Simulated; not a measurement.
Reactions of `S[SiH2]Cl`.

Program: an electronic-structure code. Geometries: PBE0-D4/def2-TZVP. ΔE: electronic, gas phase. CBS: MP2 limit from def2 TZ/QZ plus the TZ coupled-cluster correction, frozen cores. This one scheme is used for every species, atoms too. No spin–orbit coupling; open shells (•) take unrestricted orbitals. For Br, Ga, Se outer-core shells are correlated without core-valence functions, so the limit isn't a true one: a few kJ/mol of doubt a bond, and 10 to 20 or more in all where bonds break to atoms. Scalar relativity is left out up to krypton. Each species was taken in one conformer, which may not be the lowest.

```csv
reaction,CCSD/CBS(def2) (kJ/mol)
`S[SiH2]Cl` + `CNCO` → `OCN[SiH2]S` + `CCl`,31
`S[SiH2]Cl` + HBr → `Cl[SiH2]Br` + H₂S,-35
`S[SiH2]Cl` + `C[NH][Ga]([F])[F]` → `CN[SiH](S)Cl` + `[F][GaH][F]`,-36
`S[SiH2]Cl` + `O[CH2][Zn][F]` → `OC[SiH](S)Cl` + `[F][ZnH]`,-33
`S[SiH2]Cl` + `FCCCl` → `FC[SiH](S)Cl` + `CCl`,-5
`S[SiH2]Cl` + `N#COBO` → `O[SiH](S)Cl` + `BOC#N`,37
`S[SiH2]Cl` + `C[CH2][Al]([NH2])[OH]` → `[NH2][Al]([OH])[SiH2]Cl` + `CCS`,90
`S[SiH2]Cl` + `C=N` → `C=N[SiH2]S` + HCl,58
`S[SiH2]Cl` + H• → `S[SiH]Cl`• + H₂,-55
`S[SiH2]Cl` + H₂Se → `S[SiH2][SeH]` + HCl,35
```

(1) Give the CCSD(T)/CBS values in the same order. (Best estimate.)

Largest T1 diagnostic: 0.018, for `[F][ZnH]`.

Answers

(1) The program gave: 29, -34, -37, -33, -6, 37, 90, 58, -56, 34 kJ/mol.

Wall times of runs on species here (2 to 13 atoms): PBE0-D4/def2-TZVP relaxation (28 runs), 0.15 to 57 s each; PBE0-D4/def2-TZVP vibrational analysis (22 runs), 0.15 s to 2.5 min each. They ran on 2 to 4 threads of various AMD EPYC, Arm Neoverse and Intel Xeon processors (where recorded). Some hosts were shared, so the times are rough. The program was a development build.
